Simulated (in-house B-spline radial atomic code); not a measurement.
Ionisation energies along the 84-electron series, configuration [Xe] 4f14 5d10 5f4 6s2, as differences of self-consistent energies. Dirac energy differences include first-order Breit, QED and recoil terms. NIST's values go from ground level to ground level; the uncertainty of those that are theory runs from under 0.1 % in few-electron ions to several per cent in heavy many-electron ones. Computed with an all-electron radial atomic-structure program (B-spline basis): Dirac-Hartree-Fock, average of the configuration, finite nuclei.

For ions that NIST doesn't list, the configuration is carried over from the isoelectronic series.

| ion | configuration after | ionisation energy (eV) | IE/(q+1)² (eV) | Breit and QED recoil part (eV) |
| --- | --- | --- | --- | --- |
| Cn28+ | [Xe] 4f14 5d10 5f3 6s2 | 764.4 | 0.90889 | 0.095874 |
| Fl30+ | [Xe] 4f14 5d10 5f3 6s2 | 857.0 | 0.89177 | 0.073581 |
| Mc31+ | [Xe] 4f14 5d10 5f3 6s2 | 905.0 | 0.88378 | 0.060534 |
| Lv32+ | [Xe] 4f14 5d10 5f3 6s2 | 954.1 | 0.87613 | 0.046119 |
| Ts33+ | [Xe] 4f14 5d10 5f3 6s2 | 1004.3 | 0.8688 | 0.030317 |
| Og34+ | [Xe] 4f14 5d10 5f3 6s2 | 1055.7 | 0.86178 | 0.013056 |

Time and hardware: 12 timed runs behind this took 1.1 to 2.4 s of wall time each (median 1.5 s), on one thread (processor not recorded).
